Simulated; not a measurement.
Reactions of `NCCO`.

Program: an electronic-structure code. Geometries: PBE0-D4/def2-TZVP. ΔE: electronic, gas phase. CBS: MP2 limit from def2 TZ/QZ plus the TZ coupled-cluster correction, frozen cores. This one scheme is used for every species. DFT in def2-TZVPP. One conformer a species, not always the lowest.

```
                                           reaction  ωB97X-V (kcal/mol)  HF/CBS(def2) (kcal/mol)  B2PLYP (kcal/mol)  CCSD(T)/CBS(def2) (kcal/mol)
                      `NCCO` + `BO` → `BOCCO` + NH₃                 2.5                      2.1                2.3                           2.5
                          `NCCO` + H₂ → `CCO` + NH₃               -21.2                    -25.0              -22.8                         -21.9
                `NCCO` + `N#CO` → `N#COCO` + CH₃NH₂                 4.8                      3.0                4.1                           6.2
                   `NCCO` + `OCO` → `NCOCO` + CH₃OH                10.2                      9.3               10.3                          11.5
`NCCO` + `C[CH2][AlH2]` → `C[CH]([AlH2])CN` + CH₃OH                 5.9                      7.7                6.2                           5.3
          `NCCO` + `N[SiH3]` → `OCN[SiH3]` + CH₃NH₂                 4.8                      4.7                4.7                           5.6
                      `NCCO` + `BN` → `BNCCN` + H₂O                -4.7                     -2.2               -4.7                          -6.7
```

Largest T1 diagnostic: 0.014, for `N#CO`.

Wall-clock times of runs on species here (2 to 15 atoms): PBE0-D4/def2-TZVPP single point (19 runs), 0.05 to 7.5 s each; wB97X-V/def2-TZVPP single point (19 runs), 0.15 to 18 s each; PBE0-D4/def2-TZVP relaxation (19 runs), 0.15 to 79 s each; PBE0-D4/def2-TZVP vibrational analysis (14 runs), 0.15 s to 4.9 min each. They ran on 2 to 4 threads of various AMD EPYC and Arm Neoverse processors (where recorded). Some hosts were shared, and the program was a development build.
